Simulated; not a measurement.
Species: the dubnium ion Db9+. Configuration: [Rn] 5f10. Method: Dirac Kohn-Sham, PBE, spin-unpolarised, spherical densities, finite nucleus; open shells are shared between the two j in proportion to 2j + 1; Fermi nuclear charge, rms radius 5.96 fm (estimated from 0.836 A^(1/3) + 0.57 fm); computed with a radial shooting solver on a logarithmic mesh with Libxc functionals.

Spin-orbit splittings of the eigenvalues, e(l+1/2) - e(l-1/2), with zeta = 2 splitting/(2l+1) and mean radii in bohr:

\begin{tabular}{lrrrrr}
shell & occ. & splitting (eV) & zeta (eV) & <r> j=l-1/2 & <r> j=l+1/2 \\ \hline
2p & 6 & 7571 & 5047 & 0.03592 & 0.04810 \\
3p & 6 & 1803 & 1202 & 0.1111 & 0.1328 \\
3d & 10 & 331.9 & 132.7 & 0.1136 & 0.1197 \\
4p & 6 & 500.5 & 333.6 & 0.2531 & 0.2936 \\
4d & 10 & 85.99 & 34.40 & 0.2860 & 0.2972 \\
4f & 14 & 24.58 & 7.024 & 0.2779 & 0.2832 \\
5p & 6 & 136.7 & 91.14 & 0.5265 & 0.6075 \\
5d & 10 & 20.35 & 8.141 & 0.6506 & 0.6758 \\
5f & 10 & 3.952 & 1.129 & 0.8094 & 0.8253 \\
6p & 6 & 30.21 & 20.14 & 1.120 & 1.293 \\
6d & 0 & 3.721 & 1.488 & 1.513 & 1.564 \\
\end{tabular}

Run time: the calculation behind this took 0.16 s of wall time on one thread (processor not recorded).
